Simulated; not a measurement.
Reactions of ClH5OSSi2, SMILES `[SiH3]O[SiH](S)Cl`.

Calculated with an electronic-structure code (gas phase, PBE0-D4/def2-TZVP geometries, no zero-point term in ΔE). CCSD(T)/CBS adds triple-zeta CCSD(T) − MP2 to the extrapolated MP2 energy (def2 sets, frozen cores). This one scheme is used for every species. Functionals use def2-TZVPP. Elements past krypton have def2 core potentials. For Se, Te outer-core shells are correlated without core-valence functions, which leaves a few kJ/mol of doubt a bond. Scalar relativity is left out up to krypton. One conformer a species, not always the lowest.

```tsv
reaction	HF/CBS(def2) (kcal/mol)	ωB97M-V (kcal/mol)	PBE-D4 (kcal/mol)	ωB97X-V (kcal/mol)	CCSD(T)/CBS(def2) (kcal/mol)
`[SiH3]O[SiH](S)Cl` + H₂O → `O[SiH](S)Cl` + `O[SiH3]`	4.5	3.8	3.2	3.8	5.0
`[SiH3]O[SiH](S)Cl` + CH₃NH₂ → `CN[SiH](S)Cl` + `O[SiH3]`	16.1	12.0	10.5	12.2	12.3
`[SiH3]O[SiH](S)Cl` + `N[SiH2]S` → `[SiH3]N[SiH2]S` + `O[SiH](S)Cl`	13.9	10.4	8.8	10.6	10.5
`[SiH3]O[SiH](S)Cl` + CH₃OH → `CO[SiH](S)Cl` + `O[SiH3]`	5.7	3.9	3.6	4.0	4.3
`[SiH3]O[SiH](S)Cl` + `[CH2]1[NH][AlH]1` → `[SiH3][N]1[CH2][AlH]1` + `O[SiH](S)Cl`	9.8	7.4	6.0	7.7	7.6
`[SiH3]O[SiH](S)Cl` + H–F → `F[SiH](Cl)O[SiH3]` + H₂S	-29.2	-22.6	-18.8	-22.7	-21.6
`[SiH3]O[SiH](S)Cl` + `C[SiH2][TeH]` → `[SiH3]C[SiH2][TeH]` + `O[SiH](S)Cl`	30.7	23.2	20.2	23.7	23.4
`[SiH3]O[SiH](S)Cl` + `CB(C)S` → `CB(S)C[SiH3]` + `O[SiH](S)Cl`	28.9	21.9	18.7	22.3	22.3
`[SiH3]O[SiH](S)Cl` + `CC[Si]F` → `CC[SiH](Cl)O[SiH3]` + `F[Si]S`	-13.7	-15.0	-15.5	-14.3	-14.2
`[SiH3]O[SiH](S)Cl` + `N=C(N)[SeH]` → `N=C(N)[Se][SiH3]` + `O[SiH](S)Cl`	15.8	9.5	5.7	9.9	9.3
```

Largest T1 diagnostic: 0.015, for `F[Si]S`.

Wall times of runs on species here (2 to 15 atoms): PBE-D4/def2-TZVPP single point (24 runs), 0.2 to 11 s each on 2 to 4 threads, plus one NVIDIA H100 GPU for one of the runs; PBE0-D4/def2-TZVP vibrational analysis (18 runs), 0.8 s to 5.3 min each on 2 to 4 threads, plus one NVIDIA H100 GPU for 2 of the runs. They ran on various AMD EPYC, Arm Neoverse and Intel Xeon processors (where recorded). Some hosts and some GPUs were shared with other jobs. The program was a development build.
